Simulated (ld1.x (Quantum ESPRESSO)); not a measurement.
## How hard is this osmium PAW potential?

osmium, PAW, made with ld1.x (Quantum ESPRESSO) 7.5 (LDA (PZ), scalar-relativistic). Core [Kr] 4d10, reference 4f14 5s2 5p6 5d6 6s2 6p0. Waves: 5s (bound): rcut 1.35, rcutus 1.50 bohr; 6s (bound): rcut 1.35, rcutus 1.50 bohr; 5p (bound): rcut 1.75, rcutus 1.90 bohr; 6p (bound, empty): rcut 1.75, rcutus 1.90 bohr; 5d (bound): rcut 1.85, rcutus 2.35 bohr; 5d channel at 0.5 Ry: rcut 1.85, rcutus 2.35 bohr; 4f (bound): rcut 0.85, rcutus 1.00 bohr; 4f channel at -1.95 Ry: rcut 0.85, rcutus 1.00 bohr. Local part: all-electron potential smoothed inside 1.70 bohr (lloc = -2). Core correction: a·sin(br)/r model core inside 0.85 bohr. Augmentation charge: BESSEL, radius 0.60 bohr.

The pseudo-atom Hamiltonian at the reference potential is diagonalised in spherical Bessel functions j_l(qr) that vanish at 20 bohr, with q² up to the cutoff. All-electron valence levels (Ry): 5s -6.7499, 6s -0.4694, 5p -3.7523, 6p -0.1027, 5d -0.4750, 4f -3.8441.

How do the lowest levels (Ry) of each channel move with the cutoff, and are there ghosts?

| cutoff (Ry) | s #1 | s #2 | p #1 | p #2 | p #3 | d #1 | f #1 | f #2 | Σ f·Δε (mRy) |
| --- | --- | --- | --- | --- | --- | --- | --- | --- | --- |
| 8 | -6.2293 | -0.3805 | -3.3939 | -0.0523 | 0.0623 | -0.3383 | 0.1140 | 0.2391 | 59604.5 |
| 15 | -6.6740 | -0.4480 | -3.7283 | -0.0753 | 0.0570 | -0.4663 | 0.1140 | 0.2390 | 55804.8 |
| 25 | -6.7474 | -0.4655 | -3.7516 | -0.0912 | 0.0541 | -0.4747 | 0.1140 | 0.2389 | 55433.1 |
| 35 | -6.7494 | -0.4687 | -3.7521 | -0.1021 | 0.0523 | -0.4750 | 0.1140 | 0.2383 | 55418.1 |
| 50 | -6.7498 | -0.4694 | -3.7523 | -0.1026 | 0.0522 | -0.4750 | -1.3066 | 0.1140 | 35526.5 |
| 70 | -6.7499 | -0.4694 | -3.7523 | -0.1027 | 0.0522 | -0.4750 | -2.9192 | 0.1140 | 12948.7 |
| 100 | -6.7499 | -0.4694 | -3.7523 | -0.1027 | 0.0522 | -0.4750 | -3.7302 | 0.1140 | 1595.2 |
| 140 | -6.7499 | -0.4694 | -3.7523 | -0.1027 | 0.0522 | -0.4750 | -3.8401 | 0.1140 | 56.4 |
| 180 | -6.7499 | -0.4694 | -3.7523 | -0.1027 | 0.0522 | -0.4750 | -3.8418 | 0.1140 | 33.2 |
| 260 | -6.7499 | -0.4694 | -3.7523 | -0.1027 | 0.0522 | -0.4750 | -3.8439 | 0.1140 | 3.8 |
| 400 | -6.7499 | -0.4694 | -3.7523 | -0.1027 | 0.0522 | -0.4750 | -3.8441 | 0.1140 | 0.0 |

Result: no extra level below or beside the all-electron valence levels (s, p, d, f tested); 10 mRy is reached at 230 Ry and 1 mRy at over 300 Ry.

Test run stopped at test 4 of 9 (negative rho).

Cost: the run behind this took 2.9 s on one thread (processor not recorded).
